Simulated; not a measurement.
Mulliken charges of C$_{2}$HFTe, SMILES `FC#C[TeH]` from r2SCAN/def2-TZVPP (PBE0-D4/def2-TZVP geometry).

```csv
atom,x (Å),y (Å),z (Å),charge (e)
F1,1.786,-1.351,1.345,-0.131
C2,0.847,-0.815,0.677,0.301
C3,-0.032,-0.295,0.046,-0.421
Te4,-1.590,0.426,-1.015,0.262
H5,-0.961,1.961,-1.094,-0.012
```

Q: By hand: the dipole of these point charges (1 e Å = 4.8032 D).

A: Σ q r = (-0.371, 0.144, -0.245) e Å, of length 0.467 e Å = 2.24 D.

Q: How does the dipole of the full density compare? (Best estimate.)

A: The calculation gave: (-0.088, 0.078, -0.070) e Å, 0.66 D; the point charges give 3.39 times that, at 17° from its direction.

Point charges leave out the atoms' own dipoles, such as those of lone pairs, and Mulliken's split depends on the basis, so the two needn't agree.

Wall times of runs on this molecule (5 atoms): PBE0-D4/def2-TZVPP single point, 2.2 s; PBE0-D4/def2-TZVP vibrational analysis, 65 s. They ran on 2 threads of Arm Neoverse V1. The hosts were shared with other jobs. The program was a development build.
